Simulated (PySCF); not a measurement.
C5H9NO.
Geometry (PBE0-D3(BJ)/def2-SVP, Å), atoms numbered from 1 in this order:
```xyz
16
C5H9NO angstrom
C      2.551    0.639   -0.009
C      1.477   -0.414   -0.106
O      1.605   -1.439   -0.736
N      0.368   -0.149    0.688
C     -0.809    0.063    0.258
C     -1.185    0.160   -1.194
C     -1.920    0.250    1.247
H      2.138    1.636   -0.226
H      2.942    0.669    1.019
H      3.362    0.400   -0.707
H     -2.024   -0.521   -1.410
H     -1.541    1.178   -1.421
H     -0.352   -0.097   -1.859
H     -2.417    1.222    1.094
H     -2.690   -0.526    1.105
H     -1.532    0.194    2.271
```

Method used: core-valence-separated Tamm–Dancoff BHandHLYP/aug-pcX-1 (pcseg-1 on H) in PySCF, non-relativistic, gas phase, PBE0-D3(BJ)/def2-SVP geometry. BHandHLYP without relativity tends to put these K edges a few eV too low, so spacings mean more than positions.

The lowest roots of each edge with f over 0.003 (five at most, numbered afresh; weaker and dark ones are left out), with transition dipoles (au) in the frame of the coordinates:

| root | edge | E (eV) | μx | μy | μz |
| --- | --- | --- | --- | --- | --- |
| 1 | C | 283.25 | -0.0222 | -0.1017 | -0.0028 |
| 2 | C | 284.27 | -0.0403 | 0.0482 | -0.0892 |
| 3 | C | 285.57 | -0.0363 | 0.0074 | 0.0093 |
| 4 | C | 285.60 | 0.0121 | 0.0348 | 0.0030 |
| 5 | C | 285.66 | 0.0257 | -0.0128 | 0.0238 |
| 6 | N | 396.45 | 0.0161 | 0.0716 | 0.0014 |
| 7 | N | 399.54 | 0.0044 | 0.0152 | -0.0306 |
| 8 | N | 401.85 | -0.0050 | 0.0021 | -0.0170 |
| 9 | O | 528.89 | -0.0227 | 0.0255 | -0.0495 |
| 10 | O | 532.86 | -0.0102 | 0.0131 | 0.0056 |

Problem. What are the oscillator strengths?

Solution. f = (2/3) ΔE |μ|², with ΔE in hartree (27.2114 eV):

```tsv
root	ΔE (Eh)	|μ|² (au)	f	core hole on
1	10.4094	0.010844	0.075	C5
2	10.4468	0.011904	0.083	C2
3	10.4944	0.001459	0.010	C7
4	10.4954	0.001366	0.010	C1
5	10.4980	0.001391	0.010	C6
6	14.5693	0.005388	0.052	N4
7	14.6828	0.001187	0.012	N4
8	14.7676	0.000318	0.003	N4
9	19.4363	0.003616	0.047	O3
10	19.5821	0.000307	0.004	O3
```

Problem. Molecules are fixed in this frame and the field points along y. What effective strengths 3 f cos²θ do the roots have (θ between field and μ)?

Solution. root 1 (C5): 0.215, root 2 (C2): 0.049, root 3 (C7): 0.001, root 4 (C1): 0.025, root 5 (C6): 0.003, root 6 (N4): 0.149, root 7 (N4): 0.007, root 8 (N4): 0.000, root 9 (O3): 0.025, root 10 (O3): 0.007. Root 1 is the strongest. Averaged over all orientations cos²θ is 1/3, which gives f back.

One conformer stands for the species.

Run time: the PySCF run behind this (16 atoms in its input) took 28 s on one thread of Intel Xeon 6975P-C, with a peak memory of 1 GiB. The host was shared with other jobs, which can slow a run.
